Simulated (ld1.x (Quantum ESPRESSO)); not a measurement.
**Pseudopotential generation for Rh (Z = 45): PAW, LDA (PZ), scalar-relativistic.**

```json
{
 "Element": "Rh (Z = 45)",
 "Generator": "ld1.x (Quantum ESPRESSO) 7.5",
 "Type": "PAW",
 "Functional": "LDA (PZ)",
 "Relativity": "scalar-relativistic",
 "Frozen core": "[Ar] 3d10 4s2",
 "Valence charge": "15",
 "Reference configuration": "4p6 4d8 5s1 5p0",
 "Partial waves": "5s (bound): rcut 1.90, rcutus 2.55 bohr; 5s channel at 4.6 Ry: rcut 1.90, rcutus 2.55 bohr; 4p (bound): rcut 1.45, rcutus 1.65 bohr; 5p (bound, empty): rcut 1.45, rcutus 1.65 bohr; 4d (bound): rcut 1.00, rcutus 1.30 bohr; 4d channel at 0.75 Ry: rcut 1.00, rcutus 1.30 bohr",
 "Local potential": "all-electron potential smoothed inside 1.85 bohr (lloc = -1)",
 "Core correction": "a·sin(br)/r model core, default radius (ld1.x builds one for every PAW set, though the input has nlcc=.false.)",
 "Augmentation charge": "PSQ, radius 0.75 bohr"
}
```

All-electron outer shells of the reference configuration (LDA (PZ), scalar-relativistic, ld1.x):

```csv
shell,level (eV),outermost node (bohr),outermost maximum (bohr)
3d,-301.01,–,0.29
4s,-82.55,0.47,0.88
4p,-50.53,0.47,0.94
4d,-6.15,0.46,1.15
5s,-4.59,1.19,2.63
5p,-0.97,1.35,3.78
```

(1) Does the generator finish with these settings?

Results:

(1) No. ld1.x (Quantum ESPRESSO) 7.5 stopped with "new_paw_hamiltonian: negative rho": the spherical valence density built from the smooth waves and the augmentation charge turned negative at some radius.

The run behind this lasted 0.16 s of wall time on one thread (processor not recorded).
